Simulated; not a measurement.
The structure below was handed to an optimiser as a first guess. GeFCl2, start shape: T-shaped, trans Cl/F.

```xyz
4

Ge    -0.5573     0.0000     0.1130
F     -0.5573     0.0000     1.8902
Cl    -0.5573     0.0000    -2.1161
Cl     1.6718     0.0000     0.1130
```
Charge 0, spin multiplicity 2.

**Question.** What does the optimisation end at, by PBE0-D3(BJ)/def2-TZVP, unrestricted?

**Answer.** After 7 energy evaluations the energy has fallen by 7.25 kcal/mol and the intended bonds are there, in a shape that is planar with angles of 105°, 110° and 146°. The end point (Cs): first-order saddle, 271i cm⁻¹. The lowest imaginary mode moves mainly F2, Ge1. The symmetry of the start probably held the run here.
Pushed off the saddle, the structure relaxes by a further 22.6 kcal/mol and now the bonds are those of the previous point, in a shape that is pyramidal, angles summing to 323° (now against before: Cl–Ge 2.14 against 2.15/2.28 Å; corresponding bond angles differing by up to 39°). The end point (Cs): minimum.

Final geometry:
```xyz
4

Ge    -0.0977    -0.4719     0.1065
F     -0.9124     0.3654     1.3827
Cl    -0.9571     0.2363    -1.7249
Cl     1.9671     0.0886     0.2358
```

At the end point <S²> = 0.75. Bonds are judged by distance (1.2 times the sum of covalent radii, 1.32 for bridging hydrogen, 1.5 where pieces are held stiffly; atoms across a flat four-ring of two O, N, S or halogen bridges, and doubly bridged s-block atoms, are not joined).
